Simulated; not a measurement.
Isolated molecules relaxed with PBE0-D4/def2-TZVP; ΔE leaves out vibrations. CBS: MP2 limit from def2 TZ/QZ plus the TZ coupled-cluster correction, frozen cores. Functionals use def2-TZVPP. Each species was taken in one conformer, which may not be the lowest.

Consider the formal exchange of groups at the Al–C bond: `[CH3][AlH][NH][AlH2]` + `CC(N)O` → `[AlH2][NH][AlH2]` + `CNC(C)O`.

| level | ΔE (kJ/mol) |
| --- | --- |
| r2SCAN-D4 | 82.3 |
| ωB97X-V | 74.3 |
| MP2/def2-QZVPP | 81.7 |
| HF/CBS(def2) | 69.5 |

Question: What does CCSD(T)/CBS give? (Estimate.)

Answer: the program gave: +79.3 kJ/mol. The listed levels differ from it by 3.0, -5.0, 2.4, -9.8 kJ/mol.

Largest T1 diagnostic among the species: 0.012.

In def2-TZVPP, CCSD(T) changes the Hartree–Fock value by +6.3 kJ/mol (the triples alone add +0.4 kJ/mol) and MP2 changes it by +10.2 kJ/mol.

CCSD(T)/CBS has its own doubt, a few kJ/mol and more with outer-core shells, so smaller differences from it don't rank the levels.

Wall-clock times of runs on species here (8 to 14 atoms): PBE0-D4/def2-TZVPP single point (4 runs), 2.2 to 4.8 s each; CCSD(T)/def2-TZVPP single point (4 runs), 14 s to 8.9 min each. They ran on 2 to 4 threads of various Arm Neoverse and Intel Xeon processors. The hosts were shared with other jobs. The program was a development build.
